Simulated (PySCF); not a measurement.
Species: C₇H₁₀N₂.
SMILES with atom numbers: `[CH3:1][N:2]([CH3:3])[c:4]1[cH:5][cH:6][cH:7][n:8][cH:9]1` (hydrogens: H10, H11, H12 on C1; H13, H14, H15 on C3; H16 on C5; H17 on C6; H18 on C7; H19 on C9)

Computed with PySCF at CAM-B3LYP/def2-SVPD, non-relativistic, on one gas-phase PBE0-D3(BJ)/def2-SVP geometry that isn't relaxed in the solvent. The solvent is an IEF-PCM continuum (Bondi radii, 1.10 Å for H, scaled by 1.2), and excitations are vertical TDDFT with non-equilibrium linear response and a frozen core. Only the electrostatic response of the medium enters.

Gas-phase singlets (H = HOMO, L = LUMO):

```json
{"state": "S1", "E (eV)": "4.564", "λ (nm)": "272", "f": "0.074", "leading configuration": "H→L 94%"}
{"state": "S2", "E (eV)": "5.005", "λ (nm)": "248", "f": "0.003", "leading configuration": "H-1→L 97%"}
{"state": "S3", "E (eV)": "5.394", "λ (nm)": "230", "f": "0.105", "leading configuration": "H→L+1 87%"}
{"state": "S4", "E (eV)": "5.526", "λ (nm)": "224", "f": "0.215", "leading configuration": "H→L+2 86%"}
{"state": "S5", "E (eV)": "5.829", "λ (nm)": "213", "f": "0.000", "leading configuration": "H-1→L+2 88%"}
```

**Question.** Give the list for chloroform (ε = 4.711), n² = 2.09.

**Answer.** 
```tsv
state	E (eV)	λ (nm)	f	leading configuration	change by rank (eV)
S1	4.399	282	0.101	H→L 96%	-0.165
S2	5.161	240	0.005	H-1→L 97%	+0.156
S3	5.284	235	0.393	H→L+1 94%	-0.110
S4	5.543	224	0.053	H→L+2 92%	+0.017
S5	6.035	205	0.000	H-1→L+1 92%	+0.206
```

**Question.** How does the list change in acetonitrile (ε = 35.69)?

**Answer.** 
```json
{"state": "S1", "E (eV)": "4.364", "λ (nm)": "284", "f": "0.092", "leading configuration": "H→L 96%", "change by rank (eV)": "-0.200"}
{"state": "S2", "E (eV)": "5.231", "λ (nm)": "237", "f": "0.005", "leading configuration": "H-1→L 97%", "change by rank (eV)": "+0.226"}
{"state": "S3", "E (eV)": "5.270", "λ (nm)": "235", "f": "0.384", "leading configuration": "H→L+1 94%", "change by rank (eV)": "-0.124"}
{"state": "S4", "E (eV)": "5.569", "λ (nm)": "223", "f": "0.044", "leading configuration": "H→L+2 92%", "change by rank (eV)": "+0.043"}
{"state": "S5", "E (eV)": "6.119", "λ (nm)": "203", "f": "0.000", "leading configuration": "H-1→L+1 96%", "change by rank (eV)": "+0.290"}
```

**Question.** The ground-state energy changes by -0.280 eV from gas to acetonitrile. By how much does the total energy of gas-phase S1 change?

**Answer.** E(S1) = E(S0) + excitation energy, so it changes by -0.280 − 0.200 = -0.480 eV: it is lowered more than the ground state, which is what a red shift means. This is the vertical state, with the slow part of the continuum still set for S0.

**Question.** How do the frontier levels move from gas to acetonitrile?

**Answer.** 
```
orbital  gas (eV)  solvent (eV)  change (eV)
 LUMO+2      1.25          1.39        +0.14
 LUMO+1      1.07          1.11        +0.04
   LUMO      0.55          0.41        -0.14
   HOMO     -6.98         -6.93        +0.05
 HOMO-1     -8.50         -8.89        -0.39
 HOMO-2     -9.07         -9.19        -0.12
 HOMO-3    -10.11        -10.12        -0.01
```

The HOMO–LUMO gap goes from 7.54 to 7.34 eV. Rows go by rank; for LUMO+1 and LUMO+2 the atom shares or the degeneracy differ between the runs, so the row needn't follow one orbital.

Conformer computed: `[CH3:1][N:2]([CH3:3])[c:4]1[cH:5][cH:6][cH:7][n:8][cH:9]1`: C1–N2–C4–C5 -4°.

Time and hardware: 3 timed runs behind this (TDDFT CAM-B3LYP/def2-SVPD; inputs of 19 atoms) needed 81 s to 2.6 min of wall time each, on one thread (processor not recorded).
